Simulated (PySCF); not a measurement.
The aim was a calculation of C4H10Zn, triplet, at a GFN2-xTB geometry (such geometries of metal compounds can be far from the true shape) (a higher spin typed on purpose: for a closed-shell molecule this is an excited state) with TPSS/3-21G (PySCF).

PySCF was given this input:
```python
from pyscf import gto, scf, dft

mol = gto.M(
    atom='''
Zn   -0.375290    0.182440    0.993395
C     1.699305   -0.685896   -0.025260
C     1.529896   -2.163251   -0.192809
H     2.435630   -0.408615    0.721425
H     1.831022   -0.146687   -0.953674
H     0.731118   -2.393109   -0.896374
H     1.310021   -2.648874    0.757997
H     2.448888   -2.617663   -0.584578
C    -1.180704    0.433940   -1.327150
C    -0.788867    1.802820   -1.787509
H    -2.249462    0.301486   -1.197624
H    -0.731815   -0.369875   -1.894863
H     0.293861    1.911292   -1.830951
H    -1.192446    2.573979   -1.131263
H    -1.175901    1.999190   -2.795566
''',
    basis='3-21g',
    charge=0,
    spin=2,
    verbose=4,
)

mf = dft.UKS(mol)
mf.xc = 'tpss'
mf.disp = 'd3-bj'
mf.kernel()
mf.analyze()
```

What the program printed (banner, timings and long lists left out):

```
basis = 3-21g
ecp = {}

******** <class 'pyscf.dft.uks.UKS'> ********
method = UKS
initial guess = minao
damping factor = 0
level_shift factor = 0
DIIS = <class 'pyscf.scf.diis.CDIIS'>
diis_start_cycle = 1
diis_space = 8
diis_damp = 0
SCF conv_tol = 1e-09
SCF conv_tol_grad = None
SCF max_cycles = 50
direct_scf = True
direct_scf_tol = 1e-13
number electrons alpha = 33  beta = 31
XC library pyscf.dft.libxc version 7.1.2
    S. Lehtola, C. Steigemann, M. J. T. Oliveira, and M. A. L. Marques,  SoftwareX 7, 1–5 (2018)
XC functionals = tpss
    J. Tao, J. P. Perdew, V. N. Staroverov, and G. E. Scuseria,  Phys. Rev. Lett. 91, 146401 (2003)
    J. P. Perdew, J. Tao, V. N. Staroverov, and G. E. Scuseria,  J. Chem. Phys. 120, 6898 (2004)
    J. Tao, J. P. Perdew, V. N. Staroverov, and G. E. Scuseria,  Phys. Rev. Lett. 91, 146401 (2003)
    J. P. Perdew, J. Tao, V. N. Staroverov, and G. E. Scuseria,  J. Chem. Phys. 120, 6898 (2004)
radial grids:
    Treutler-Ahlrichs [JCP 102, 346 (1995); DOI:10.1063/1.469408] (M4) radial grids

becke partition: Becke, JCP 88, 2547 (1988); DOI:10.1063/1.454033
pruning grids: <function nwchem_prune>
grids dens level: 3
symmetrized grids: False
atomic radii adjust function: <function treutler_atomic_radii_adjust>
small_rho_cutoff = 0
Set gradient conv threshold to 3.16228e-05
tot grids = 175192
Traceback (most recent call last):
  File "input.py", line 30, in <module>
  File "<string>", line 2, in kernel
  File "site-packages/pyscf/scf/hf.py", line 2099, in scf
  File "site-packages/pyscf/scf/hf.py", line 133, in kernel
  File "site-packages/pyscf/scf/hf.py", line 311, in energy_tot
  File "site-packages/pyscf/scf/dispersion.py", line 256, in check_disp
ValueError: Unknown dispersion version d3-bj.
```

Why isn't this the intended calculation, and what should change?

The dispersion key is misspelt. The program stops before any SCF cycle: `ValueError: Unknown dispersion version d3-bj.`. Mend: drop it, as the mended run does, or spell it d3bj.
```diff
 mf.xc = 'tpss'
-mf.disp = 'd3-bj'
 mf.kernel()
```
The mended run converges to -1927.99065 Eh.
